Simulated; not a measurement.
Dispersion coefficients C6 (hartree bohr^6) between ground-configuration atoms and ions, from the Casimir-Polder integral (3/pi) of alpha_A(iw) alpha_B(iw). Method: scalar-relativistic Kohn-Sham, LB94 model potential, spin-polarised, spherical densities, finite nucleus; open shells are filled with parallel spins first (spin-orbit coupling, left out, can overturn this in heavy ions); Fermi nuclear charge, rms radius of each element as measured or else 0.836 A^(1/3) + 0.57 fm; computed with a radial shooting solver on a logarithmic mesh with Libxc functionals. Response by self-consistent Sternheimer equations with the Hartree and adiabatic LDA kernel, the relativistic mass of each level held fixed and spin-orbit coupling left out. For heavy and open-shell atoms this level of theory can miss by tens of per cent.

\begin{tabular}{lrrrrrrrrr}
C6 & Tm3+ & Cu & I & Bh+ & Ru & Pr & Nb+ & Ag & Mo \\ \hline
Tm3+ & 23.74 &  &  &  &  &  &  &  &  \\
Cu & 49.16 & 162.5 &  &  &  &  &  &  &  \\
I & 77.33 & 226.7 & 332.5 &  &  &  &  &  &  \\
Bh+ & 76.05 & 210.8 & 311.7 & 294.5 &  &  &  &  &  \\
Ru & 76.81 & 249.3 & 350.0 & 325.9 & 383.1 &  &  &  &  \\
Pr & 149.2 & 599.1 & 780.3 & 714.8 & 913.8 & 2429 &  &  &  \\
Nb+ & 52.31 & 152.3 & 221.2 & 208.0 & 235.1 & 532.6 & 148.1 &  &  \\
Ag & 64.33 & 198.5 & 282.1 & 264.1 & 305.5 & 714.2 & 189.5 & 244.7 &  \\
Mo & 88.44 & 302.6 & 418.1 & 387.4 & 464.0 & 1133 & 281.4 & 368.1 & 565.1 \\
\end{tabular}

Static polarisabilities (bohr^3): Tm3+ ([Xe] 4f12) 4.640, Cu ([Ar] 3d10 4s1) 29.20, I ([Kr] 4d10 5s2 5p5) 31.32, Bh+ ([Rn] 5f14 6d4 7s2) 28.06, Ru ([Kr] 4d7 5s1) 44.43, Pr ([Xe] 4f3 6s2) 157.3, Nb+ ([Kr] 4d4) 23.16, Ag ([Kr] 4d10 5s1) 33.34, Mo ([Kr] 4d5 5s1) 58.19. The combination rule 2 Ca Cb / ((alpha_b/alpha_a) Ca + (alpha_a/alpha_b) Cb) gives 911.2 for Ru-Pr, against 913.8 from the integral.

Time and hardware: 9 timed runs behind this took 0.9 to 2.8 s of wall time each (median 1.5 s), on one thread (processor not recorded).
